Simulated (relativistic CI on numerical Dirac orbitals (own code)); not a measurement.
Radial Dirac CI calculation of Ra²⁺.

Command:

```sh
python run_levels.py task.json out
```

Input:

```
atom Ra  Z=88  charge=2  electrons=86
nucleus A=226  rms_radius_fm=5.7211
hamiltonian dirac-coulomb  breit=on  qed=on  c_scale=1
orbitals kli  potential=per-configuration
slater_scale 1
correlation none
mixing on
grid step=0.0125 r_max=259.5
scf mixing=0.9 start=green max_iterations=150 tolerance=2e-08 node_fill=0
configurations
  [Xe] 4f14 5d10 6s2 6p6
  [Xe] 4f14 5d10 6s2 6p5 6d
  [Xe] 4f14 5d10 6s2 6p5 6f
end
```

Output:

```
SCF 1: [Xe] 4f14 5d10 6s2 6p6
 iter      energy (Ha)   residual   last orbital (Ha)
    1    -24987.335338   2.89e+00     -1.87829
    2    -25001.671525   3.49e+00     -0.83021
    3    -25027.216354   2.29e-01     -1.29960
    4    -25027.319690   1.08e-01     -1.18780
    5    -25027.352765   8.07e-03     -1.16928
    6    -25027.352997   6.31e-05     -1.16484
    7    -25027.352999   1.46e-05     -1.16492
    8    -25027.353000   4.74e-06     -1.16492
    9    -25027.353000   5.14e-08     -1.16492
   10    -25027.353000   7.33e-10     -1.16492
SCF 2: [Xe] 4f14 5d10 6s2 6p5 6d
 iter      energy (Ha)   residual   last orbital (Ha)
    1    -24987.151613   2.87e+00     -0.91490
    2    -25001.889129   3.43e+00     -0.44015
    3    -25026.577230   2.16e-01     -0.63935
    4    -25026.664775   1.05e-01     -0.58145
    5    -25026.696019   7.64e-03     -0.57217
    6    -25026.696266   2.34e-04     -0.56957
    7    -25026.696260   1.41e-05     -0.56963
    8    -25026.696261   2.99e-06     -0.56962
    9    -25026.696261   5.12e-08     -0.56962
   10    -25026.696261   1.78e-09     -0.56962
SCF 3: [Xe] 4f14 5d10 6s2 6p5 6f
 iter      energy (Ha)   residual   last orbital (Ha)
    1    -24987.476362   2.85e+00     -0.31336
    2    -25002.717633   3.31e+00     -0.18811
    3    -25026.276536   2.16e-01     -0.24607
    4    -25026.348227   1.06e-01     -0.24751
    5    -25026.374206   1.71e-02     -0.24671
    6    -25026.372569   7.19e-04     -0.24476
    7    -25026.372719   6.92e-04     -0.24358
    8    -25026.372787   8.60e-05     -0.24393
    9    -25026.372795   3.30e-05     -0.24393
   10    -25026.372800   2.99e-06     -0.24394
   11    -25026.372800   1.94e-07     -0.24394
   12    -25026.372800   1.18e-08     -0.24394
orbital energies (Ha): 5s -9.4478  5p1/2 -7.5019  5p3/2 -6.0779  5d3/2 -3.2535  5d5/2 -3.0524  6s -1.8877  6p1/2 -1.3733  6p3/2 -1.1649
configuration averages (Ha): Dirac-Coulomb, Breit, QED
  6p6                         -25027.353000   31.948092   22.270506
  6p5 6d                      -25026.696261   31.946507   22.270405
  6p5 6f                      -25026.372800   31.946538   22.270543
levels: no., configuration, term, J, E (cm-1), weight
   1 6p6                    1S   0                0.0  1.00
   2 6p5 6d                 3P*  0           115694.1  1.00
   3 6p5 6d                 3P*  1           118633.7  0.87
   4 6p5 6d                 3F*  4           122935.0  1.00
   5 6p5 6d                 3P*  2           123620.1  0.61
   6 6p5 6d                 3F*  3           124689.0  0.63
   7 6p5 6d                 1D*  2           128117.4  0.49
   8 6p5 6d                 3D*  3           131615.0  0.63
   9 6p5 6d                 3D*  1           147839.1  0.65
  10 6p5 6d                 3F*  2           172131.9  0.69
  11 6p5 6d                 3D*  2           174842.4  0.43
  12 6p5 6d                 1F*  3           176594.2  0.37
  13 6p5 6d                 1P*  1           193552.7  0.72
  14 6p5 6f                 3D   1           196846.0  1.00
lowest total energy -24973.134402 Ha
end: converged
```

Against the reference input this run has: SCF mixing 0.9, end of the grid at 259.5 bohr, node fill of the KLI weights 0. The reference run ends at -24973.150231 Ha with Breit and QED terms.

With so few configurations and no correlation, terms lie too far apart (by 10 to 50 % or more near neutrality), their order can be wrong, and levels of other configurations are missing.
